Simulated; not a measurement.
Reactions of C4H8Sn (`CC1=C[CH]1[SnH3]`).

Calculated with an electronic-structure code (gas phase, PBE0-D4/def2-TZVP geometries, no zero-point term in ΔE). CCSD(T)/CBS adds triple-zeta CCSD(T) − MP2 to the extrapolated MP2 energy (def2 sets, frozen cores). This one scheme is used for every species. Elements past krypton have def2 core potentials. For Sn outer-core shells are correlated without core-valence functions, which leaves a few kJ/mol of doubt a bond. Each species was taken in one conformer, which may not be the lowest.

```csv
reaction,CCSD/CBS(def2) (kJ/mol),CCSD(T)/CBS(def2) (kJ/mol)
`CC1=C[CH]1[SnH3]` + `CCO` → `CC[O][SnH3]` + `CC1=CC1`,-42,-40
`CC1=C[CH]1[SnH3]` + `CO[SiH2]N` → `N[SiH2][O][SnH3]` + `CC1=CC1C`,-126,-125
`CC1=C[CH]1[SnH3]` + `CC(C)F` → `C[CH](C)[SnH3]` + `CC1=CC1F`,-10,-10
`CC1=C[CH]1[SnH3]` + NH₃ → `[NH2][SnH3]` + `CC1=CC1`,-13,-10
`CC1=C[CH]1[SnH3]` + `O[SiH3]` → `[SiH3][O][SnH3]` + `CC1=CC1`,-62,-59
`CC1=C[CH]1[SnH3]` + `CSS` → `CS[S][SnH3]` + `CC1=CC1`,-87,-87
`CC1=C[CH]1[SnH3]` + `C[S][AlH2]` → `[AlH2][S][SnH3]` + `CC1=CC1C`,-123,-120
`CC1=C[CH]1[SnH3]` + `COCS` → `SC[O][SnH3]` + `CC1=CC1C`,-98,-98
```

Largest T1 diagnostic: 0.014, for `SC[O][SnH3]`.

Wall-clock times of runs on species here: PBE0-D4/def2-TZVP vibrational analysis (14 runs), 7.5 s to 3.1 min each. They ran on 2 to 4 threads of various AMD EPYC, Arm Neoverse and Intel Xeon processors (where recorded). Some shared hosts; development build.
